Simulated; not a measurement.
Problem. Name a neutral molecule of C, Ge, O and H with size of the dipole moment (B3LYP/def2-TZVPP) between 2.00 and 2.30 D and LUMO energy (B3LYP/def2-TZVPP) between -0.60 and -0.30 eV (PBE0-D4/def2-TZVP geometry).

Solution. `CC#C[O][GeH3]` (2.07 D, -0.57 eV). Other molecules can fit too; these were computed, each in one conformer that needn't be the lowest.

B3LYP here is the variant with VWN-RPA as its local correlation; programs differ in this.

Wall time of a run on this molecule: PBE0-D4/def2-TZVP relaxation, 26 s. It ran on 4 threads of Arm Neoverse V1. Shared host; development build.
